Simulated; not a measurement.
Consider the redistribution: `O[SiH2][SiH](O)[SiH3]` + `[CH3][Ge]([F])([F])[Cl]` → `[CH3][Ge]([F])([F])[SiH3]` + `O[SiH2][SiH](O)Cl`.

Gas-phase electronic energies from the program, PBE0-D4/def2-TZVP geometries. CCSD(T)/CBS adds triple-zeta CCSD(T) − MP2 to the extrapolated MP2 energy (def2 sets, frozen cores). Functionals use def2-TZVPP. B3LYP here is the variant with VWN-RPA as its local correlation; programs differ in this. For Ge outer-core shells are correlated without core-valence functions, which leaves a few kJ/mol of doubt a bond. Scalar relativity is left out up to krypton. Each species was taken in one conformer, which may not be the lowest.

`O[SiH2][SiH](O)[SiH3]`:

Z-matrix (Å, degrees):
```
Si
Si 1 2.353
O 1 1.665 2 99.5
H 1 1.492 2 113.9 3 117.5
H 1 1.491 2 114.8 3 -119.0
Si 2 2.339 1 113.0 3 -137.4
O 2 1.659 1 104.7 3 -17.7
H 2 1.494 1 109.5 3 101.4
H 3 0.958 1 118.6 2 175.6
H 6 1.490 2 108.4 1 -63.4
H 6 1.488 2 111.9 1 177.0
H 6 1.488 2 110.6 1 55.4
H 7 0.962 2 113.9 1 18.8
```

`[CH3][Ge]([F])([F])[Cl]`:

Z-matrix (Å, degrees):
```
C
Ge 1 1.916
H 1 1.089 2 109.3
H 1 1.090 2 108.9 3 120.0
H 1 1.090 2 109.3 3 -120.0
F 2 1.719 1 111.5 3 -178.7
F 2 1.719 1 111.5 3 -62.5
Cl 2 2.120 1 115.1 3 59.4
```

`[CH3][Ge]([F])([F])[SiH3]`:

Z-matrix (Å, degrees):
```
C
Ge 1 1.931
H 1 1.090 2 110.2
H 1 1.091 2 108.5 3 119.6
H 1 1.091 2 110.2 3 -120.7
F 2 1.741 1 106.8 3 -175.0
F 2 1.741 1 106.8 3 -64.8
Si 2 2.389 1 123.2 3 60.1
H 8 1.485 2 108.6 1 59.6
H 8 1.485 2 108.6 1 -59.6
H 8 1.482 2 108.8 1 180.0
```

`O[SiH2][SiH](O)Cl`:

Z-matrix (Å, degrees):
```
Si
Si 1 2.348
O 1 1.650 2 106.6
H 1 1.483 2 112.4 3 -118.5
H 1 1.491 2 109.2 3 121.1
Cl 2 2.066 1 111.9 3 89.7
O 2 1.649 1 101.2 3 -27.6
H 2 1.486 1 117.8 3 -148.8
H 3 0.960 1 115.5 2 27.5
H 7 0.960 2 118.9 1 178.4
```

| level | ΔE (kJ/mol) |
| --- | --- |
| r2SCAN | -43.0 |
| B3LYP | -48.4 |
| SCS-MP2/def2-TZVPP | -44.0 |
| HF/CBS(def2) | -43.6 |

Task: What does CCSD(T)/CBS give? (Estimate.)

Result: the program gave: -46.6 kJ/mol. The listed levels differ from it by 3.6, -1.8, 2.6, 3.0 kJ/mol.

Largest T1 diagnostic among the species: 0.013.

CCSD(T)/CBS has its own doubt, a few kJ/mol and more with outer-core shells, so smaller differences from it don't rank the levels.

Wall-clock times of runs on species here (8 to 13 atoms): PBE0-D4/def2-TZVPP single point (4 runs), 3.5 to 7.5 s each on 2 to 4 threads; PBE0-D4/def2-TZVP relaxation (4 runs), 16 s to 2.3 min each on 2 to 4 threads, plus one NVIDIA H100 GPU for one of the runs; PBE0-D4/def2-TZVP vibrational analysis, 2.1 min on 4 threads; CCSD(T)/def2-TZVPP single point (4 runs), 4.6 s to 5.7 min each on 2 to 4 threads, plus one NVIDIA H100 GPU for one of the runs. They ran on various AMD EPYC and Arm Neoverse processors (where recorded). Some hosts and some GPUs were shared with other jobs. The program was a development build.
